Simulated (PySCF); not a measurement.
In(SMe2)Me3: computed shieldings and shifts

In(SMe2)Me3, C5H15InS, point group C1.

Geometry:
```json
{"atom": "In1", "x (Å)": "-0.455", "y (Å)": "0.037", "z (Å)": "-1.160"}
{"atom": "S2", "x (Å)": "-0.504", "y (Å)": "0.019", "z (Å)": "1.642"}
{"atom": "C3", "x (Å)": "0.676", "y (Å)": "1.333", "z (Å)": "2.010"}
{"atom": "C4", "x (Å)": "0.504", "y (Å)": "-1.443", "z (Å)": "1.957"}
{"atom": "H5", "x (Å)": "1.587", "y (Å)": "1.218", "z (Å)": "1.406"}
{"atom": "H6", "x (Å)": "0.922", "y (Å)": "1.341", "z (Å)": "3.082"}
{"atom": "H7", "x (Å)": "0.186", "y (Å)": "2.280", "z (Å)": "1.745"}
{"atom": "H8", "x (Å)": "1.417", "y (Å)": "-1.427", "z (Å)": "1.346"}
{"atom": "H9", "x (Å)": "0.759", "y (Å)": "-1.514", "z (Å)": "3.025"}
{"atom": "H10", "x (Å)": "-0.104", "y (Å)": "-2.313", "z (Å)": "1.671"}
{"atom": "C11", "x (Å)": "1.728", "y (Å)": "0.067", "z (Å)": "-1.349"}
{"atom": "H12", "x (Å)": "1.999", "y (Å)": "-0.012", "z (Å)": "-2.415"}
{"atom": "H13", "x (Å)": "2.201", "y (Å)": "-0.784", "z (Å)": "-0.834"}
{"atom": "H14", "x (Å)": "2.170", "y (Å)": "1.000", "z (Å)": "-0.967"}
{"atom": "C15", "x (Å)": "-1.540", "y (Å)": "1.921", "z (Å)": "-1.350"}
{"atom": "H16", "x (Å)": "-1.945", "y (Å)": "2.038", "z (Å)": "-2.368"}
{"atom": "H17", "x (Å)": "-0.884", "y (Å)": "2.782", "z (Å)": "-1.149"}
{"atom": "H18", "x (Å)": "-2.388", "y (Å)": "1.954", "z (Å)": "-0.649"}
{"atom": "C19", "x (Å)": "-1.481", "y (Å)": "-1.879", "z (Å)": "-1.367"}
{"atom": "H20", "x (Å)": "-1.913", "y (Å)": "-1.975", "z (Å)": "-2.376"}
{"atom": "H21", "x (Å)": "-2.307", "y (Å)": "-1.962", "z (Å)": "-0.643"}
{"atom": "H22", "x (Å)": "-0.793", "y (Å)": "-2.725", "z (Å)": "-1.215"}
```

GIAO calculations in PySCF 2.14 on the PBE0-D3(BJ)/def2-SVP structure: isolated species, scalar relativity only through the core potential, equivalent atoms averaged; basis pcSseg-1 (def2-TZVP on In).

Question: Give the isotropic shieldings (ppm) with KT2, PBE0.

Answer: 
```
                              atoms                        environment    KT2   PBE0
                                 S2           sulfur bonded to 2 C, In    579    590
                              C3/C4            carbon bonded to S, 3 H  161.0  163.2
                        C11/C15/C19           carbon bonded to In, 3 H  193.4  196.3
                 H5/H6/H7/H8/H9/H10   hydrogen on a carbon bonded to S  29.13  29.27
H12/H13/H14/H16/H17/H18/H20/H21/H22  hydrogen on a carbon bonded to In  31.46  31.63
                 HOMO–LUMO gap (eV)                                  –   4.74   6.88
```

Question: And the chemical shifts, against references computed in the same way?

Answer: 
| atoms | nucleus, reference | KT2 | PBE0 |
| --- | --- | --- | --- |
| S2 | ³³S, CS2 | -60 | -94 |
| C3/C4 | ¹³C, TMS | 22.2 | 21.2 |
| C11/C15/C19 | ¹³C, TMS | -10.2 | -11.9 |
| H5/H6/H7/H8/H9/H10 | ¹H, TMS | 2.05 | 2.00 |
| H12/H13/H14/H16/H17/H18/H20/H21/H22 | ¹H, TMS | -0.28 | -0.36 |

Question: Which part of the shielding of S2 depends on the functional?

Answer: Diamagnetic: KT2 1064, PBE0 1062 ppm; paramagnetic: KT2 -485, PBE0 -472 ppm. The diamagnetic part, set mainly by inner electrons, hardly moves; the paramagnetic part goes with low-lying magnetically allowed excitations and carries the spread.

In is described by an effective core potential, so it has no shielding of its own here; spin–orbit effects on the atoms bonded to it, which can be large, are absent, and the values of these neighbours are rough.

Wall time of the runs with 22 atoms in the input: PBE0/pcSseg-1 In:def2-TZVP NMR shielding, 96 s; KT2/pcSseg-1 In:def2-TZVP NMR shielding, 1.8 min. They ran on one thread of Intel Xeon Platinum 8259CL. This isn't a like-for-like benchmark. The hosts were shared with other jobs, which can slow a run.
